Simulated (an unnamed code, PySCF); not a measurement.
CH₃FSSe, SMILES S([Se]F)C. Atoms are numbered in the order given.

```xyz
7

Se     0.0145     0.5036     0.6993
F     -1.7273     0.7149     0.3864
S      0.5031    -1.2004    -0.4922
C      0.8112    -0.5220    -2.1508
H     -0.1128    -0.0983    -2.5646
H      1.1335    -1.3709    -2.7724
H      1.6046     0.2361    -2.1225
```

Coordinates come from a PBE0-D3(BJ)/def2-SVP optimisation. The values are those of a single conformer.

Two levels are set side by side: PBE-D3(BJ)/def2-SVP (unnamed code) and PBE0-D3(BJ)/def2-SVP (unnamed code). Each level has its own optimised geometry; the coordinates shown are those of the second. Frequencies come from the Hessian of PySCF at each geometry. Differences are taken from unrounded values.

```json
[
 {"quantity": "mean bond length (Å)", "PBE0-D3(BJ)": "1.505", "PBE-D3(BJ)": "1.521", "PBE-D3(BJ) minus PBE0-D3(BJ)": "0.016"},
 {"quantity": "bond Se1–F2 (Å)", "PBE0-D3(BJ)": "1.782", "PBE-D3(BJ)": "1.815", "PBE-D3(BJ) minus PBE0-D3(BJ)": "0.033"},
 {"quantity": "bond Se1–S3 (Å)", "PBE0-D3(BJ)": "2.136", "PBE-D3(BJ)": "2.153", "PBE-D3(BJ) minus PBE0-D3(BJ)": "0.017"},
 {"quantity": "bond S3–C4 (Å)", "PBE0-D3(BJ)": "1.818", "PBE-D3(BJ)": "1.838", "PBE-D3(BJ) minus PBE0-D3(BJ)": "0.019"},
 {"quantity": "bond C4–H5 (Å)", "PBE0-D3(BJ)": "1.098", "PBE-D3(BJ)": "1.106", "PBE-D3(BJ) minus PBE0-D3(BJ)": "0.008"},
 {"quantity": "bond C4–H6 (Å)", "PBE0-D3(BJ)": "1.100", "PBE-D3(BJ)": "1.109", "PBE-D3(BJ) minus PBE0-D3(BJ)": "0.008"},
 {"quantity": "bond C4–H7 (Å)", "PBE0-D3(BJ)": "1.098", "PBE-D3(BJ)": "1.106", "PBE-D3(BJ) minus PBE0-D3(BJ)": "0.008"},
 {"quantity": "highest harmonic wavenumber (cm⁻¹)", "PBE0-D3(BJ)": "3206", "PBE-D3(BJ)": "3115", "PBE-D3(BJ) minus PBE0-D3(BJ)": "-91"},
 {"quantity": "mean harmonic wavenumber (cm⁻¹)", "PBE0-D3(BJ)": "1202", "PBE-D3(BJ)": "1157", "PBE-D3(BJ) minus PBE0-D3(BJ)": "-45"},
 {"quantity": "zero-point energy (kcal/mol)", "PBE0-D3(BJ)": "25.78", "PBE-D3(BJ)": "24.82", "PBE-D3(BJ) minus PBE0-D3(BJ)": "-0.97"}
]
```

Exact exchange shortens and stiffens bonds; PBE has none. Differences between two approximate levels are no errors against the true value.
